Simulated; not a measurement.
Ionisation ladder of holmium, from Ho22+ to Ho43+. Each ion is in the ground configuration listed by NIST, and IE = E(next ion) - E(this ion). Calculated with a radial shooting solver on a logarithmic mesh with Libxc functionals: Dirac Kohn-Sham, relativistic LDA (MacDonald-Vosko exchange, VWN5 correlation), spin-unpolarised, spherical densities, finite nucleus; open shells fill j = l - 1/2 first; Fermi nuclear charge, rms radius 5.2022 fm.

species	configuration	E (hartree)	IE, Delta-SCF (eV)	-e(HOMO) (eV)	HOMO	IE, NIST (eV)	kind	error (eV)
Ho22+	[Kr] 4d9	-12404.2386	757.66	736.78	4d5/2	755	theory	+2.7
Ho23+	[Kr] 4d8	-12376.3951	799.84	778.64	4d5/2	797	theory	+2.8
Ho24+	[Kr] 4d7	-12347.0017	842.65	821.14	4d5/2	842	theory	+0.6
Ho25+	[Kr] 4d6	-12316.0350	886.08	864.26	4d5/2	885	theory	+1.1
Ho26+	[Kr] 4d5	-12283.4721	930.13	908.01	4d5/2	929	theory	+1.1
Ho27+	[Kr] 4d4	-12249.2903	985.69	963.01	4d3/2	985	theory	+0.7
Ho28+	[Kr] 4d3	-12213.0668	1031.5	1008.5	4d3/2	1029	theory	+2.5
Ho29+	[Kr] 4d2	-12175.1614	1077.8	1054.5	4d3/2	1077	theory	+0.8
Ho30+	[Kr] 4d1	-12135.5525	1124.8	1101.2	4d3/2	1122	theory	+2.8
Ho31+	[Kr]	-12094.2187	1301.3	1277.9	4p3/2	1300	theory	+1.3
Ho32+	[Ar] 3d10 4s2 4p5	-12046.3968	1348.4	1324.8	4p3/2	1346	theory	+2.4
Ho33+	[Ar] 3d10 4s2 4p4	-11996.8435	1395.8	1372.1	4p3/2	1395	theory	+0.8
Ho34+	[Ar] 3d10 4s2 4p3	-11945.5472	1443.5	1419.7	4p3/2	1443	theory	+0.5
Ho35+	[Ar] 3d10 4s2 4p2	-11892.4977	1550.7	1525.7	4p1/2	1545	theory	+5.7
Ho36+	[Ar] 3d10 4s2 4p1	-11835.5111	1600.7	1575.7	4p1/2	1598	theory	+2.7
Ho37+	[Ar] 3d10 4s2	-11776.6856	1728.3	1703.6	4s1/2	1719	theory	+9.3
Ho38+	[Ar] 3d10 4s1	-11713.1720	1776.7	1752.8	4s1/2	1774	semi-emp.	+3.1
Ho39+	[Ar] 3d10	-11647.8781	3015.9	2960.3	3d5/2	3018	theory	-2.1
Ho40+	[Ar] 3d9	-11537.0466	3128.0	3071.7	3d5/2	3125	theory	+3.0
Ho41+	[Ar] 3d8	-11422.0956	3241.6	3184.5	3d5/2	3238	theory	+3.6
Ho42+	[Ar] 3d7	-11302.9701	3356.6	3298.9	3d5/2	3359	theory	-2.4
Ho43+	[Ar] 3d6	-11179.6157	3473.2	3414.7	3d5/2	3476	theory	-2.8

Reference values: NIST Atomic Spectra Database (exp. = measured, semi-emp. = semi-empirical, theory = theoretical value adopted there). Errors are taken from the NIST values before rounding. The ionisation energy per charge of the ion left behind rises most, in proportion, at Ho39+ ([Ar] 3d10), from 45.557 to 75.397 eV. Spin polarisation and multiplet splitting are left out, so open shells lie too high by an amount that depends on their filling.

Beside tabulated values, note that spin-unpolarised runs miss the spin-polarisation part of the exchange energy of open shells.

Cost: 23 timed runs behind this took 0.07 to 0.12 s of wall time each (median 0.1 s), on one thread (processor not recorded).
